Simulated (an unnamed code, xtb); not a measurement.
# Relative energy of two structures of C5H10AlB

Structure I is a singlet given by its coordinates and structure II is `B/C=C/C=[CH]/[AlH][CH3]`, a singlet. Both are isolated molecules in the gas phase, relaxed with r2SCAN-D4/def2-SVP; the shapes shown needn't be the lowest conformers.

I (Å):

```json
{"atom": "C", "x (Å)": "0.0963", "y (Å)": "0.0184", "z (Å)": "2.2462"}
{"atom": "C", "x (Å)": "1.5789", "y (Å)": "0.3496", "z (Å)": "2.3548"}
{"atom": "C", "x (Å)": "2.3463", "y (Å)": "-0.3605", "z (Å)": "3.4417"}
{"atom": "C", "x (Å)": "1.8233", "y (Å)": "-1.3173", "z (Å)": "4.2418"}
{"atom": "C", "x (Å)": "-0.2035", "y (Å)": "-1.5006", "z (Å)": "1.8544"}
{"atom": "Al", "x (Å)": "-0.0019", "y (Å)": "-1.7795", "z (Å)": "3.7836"}
{"atom": "B", "x (Å)": "-0.6951", "y (Å)": "0.1431", "z (Å)": "0.9290"}
{"atom": "H", "x (Å)": "-1.8930", "y (Å)": "0.3000", "z (Å)": "0.9526"}
{"atom": "H", "x (Å)": "-0.0835", "y (Å)": "0.1838", "z (Å)": "-0.1129"}
{"atom": "H", "x (Å)": "-0.4684", "y (Å)": "0.3384", "z (Å)": "3.1568"}
{"atom": "H", "x (Å)": "1.6839", "y (Å)": "1.4409", "z (Å)": "2.4999"}
{"atom": "H", "x (Å)": "2.0586", "y (Å)": "0.1551", "z (Å)": "1.3757"}
{"atom": "H", "x (Å)": "3.3923", "y (Å)": "-0.0308", "z (Å)": "3.5556"}
{"atom": "H", "x (Å)": "2.4793", "y (Å)": "-1.7309", "z (Å)": "5.0182"}
{"atom": "H", "x (Å)": "-1.2411", "y (Å)": "-2.1345", "z (Å)": "4.7051"}
{"atom": "H", "x (Å)": "-1.2286", "y (Å)": "-1.7136", "z (Å)": "1.5016"}
{"atom": "H", "x (Å)": "0.5677", "y (Å)": "-1.9171", "z (Å)": "1.1957"}
```

Close contacts (Å): C1–C2 1.52, C1–C5 1.60, C1–B7 1.54, C2–C3 1.51, C3–C4 1.35, C4–Al6 1.94, C5–Al6 1.96, C5–B7 1.95, C1–H10 1.12, C2–H11 1.11, C2–H12 1.11, C3–H13 1.10, C4–H14 1.10, C5–H16 1.10, C5–H17 1.10, Al6–H15 1.58, B7–H8 1.21, B7–H9 1.21.

II (Å):

```yaml
atoms:
  - { symbol: C, position_ang: [-2.5335, -0.8084, 0.2709] }
  - { symbol: C, position_ang: [-1.1942, -0.9407, 0.5050] }
  - { symbol: C, position_ang: [-0.2178, 0.1213, 0.3744] }
  - { symbol: C, position_ang: [1.1165, -0.0229, 0.6119] }
  - { symbol: C, position_ang: [4.2740, 1.2285, 0.7656] }
  - { symbol: Al, position_ang: [2.3684, 1.4655, 0.4134] }
  - { symbol: B, position_ang: [-3.5042, -1.9876, 0.4334] }
  - { symbol: H, position_ang: [-4.6893, -1.8679, 0.2265] }
  - { symbol: H, position_ang: [-3.0675, -3.0636, 0.7783] }
  - { symbol: H, position_ang: [-2.8803, 0.1883, -0.0399] }
  - { symbol: H, position_ang: [-0.8062, -1.9213, 0.8180] }
  - { symbol: H, position_ang: [-0.6190, 1.0978, 0.0602] }
  - { symbol: H, position_ang: [1.4244, -1.0357, 0.9221] }
  - { symbol: H, position_ang: [1.7234, 2.8479, -0.0454] }
  - { symbol: H, position_ang: [4.7040, 0.4396, 0.1221] }
  - { symbol: H, position_ang: [4.4484, 0.8930, 1.8041] }
  - { symbol: H, position_ang: [4.8713, 2.1413, 0.6108] }
```

Task: Estimate E(II) − E(I) at the level CCSD(T)/def2-SVP + ΔMP2/def2-TZVPP.

Result: Calculated at CCSD(T)/def2-SVP + ΔMP2/def2-TZVPP: E(II) − E(I) = +0.276 eV, so structure I lies lower.

Level by level:

| level | geometry | E(II) − E(I) (eV) | departure from the last row (eV) | job, with rough time for the two |
| --- | --- | --- | --- | --- |
| r2SCAN-D4/def2-SVP | r2SCAN-D4/def2-SVP | +0.416 | +0.139 | optimisation, 81 s |
| HF/def2-SVP | r2SCAN-D4/def2-SVP | −0.388 | −0.664 | part of the CCSD(T) run |
| MP2/def2-SVP | r2SCAN-D4/def2-SVP | +0.391 | +0.114 | part of the CCSD(T) run |
| CCSD(T)/def2-SVP | r2SCAN-D4/def2-SVP | +0.240 | −0.036 | single point |
| CCSD(T)/def2-SVP + ΔMP2/def2-TZVPP | r2SCAN-D4/def2-SVP | +0.276 |  | single point, 95 s |

HF/def2-SVP puts the two in the other order. The largest departure from CCSD(T)/def2-SVP + ΔMP2/def2-TZVPP is that of HF/def2-SVP, 0.664 eV. Levels run at GFN2-xTB geometries aren't shown. The last row adds to CCSD(T) the change of the MP2 difference between the two basis sets, here +0.036 eV.

With thermal terms from frequencies at re-optimised GFN2-xTB minima (ideal gas, soft modes damped towards free rotors, one conformer each, 298.15 K, 1 atm): the zero-point term adds −0.143 eV; ΔH is +0.203 and ΔG +0.024 eV.

The correlated steps freeze 11 core orbitals. Run with the unnamed code, xtb 6.7.1; the last row on 4 threads of Arm Neoverse V1 on a shared host.

Wall times with 17 atoms in the input: unnamed code (10 runs), 0.28 to 60 s each. They ran on 4 threads of Arm Neoverse V1. The machines were shared with other jobs. The unnamed code was a development build.
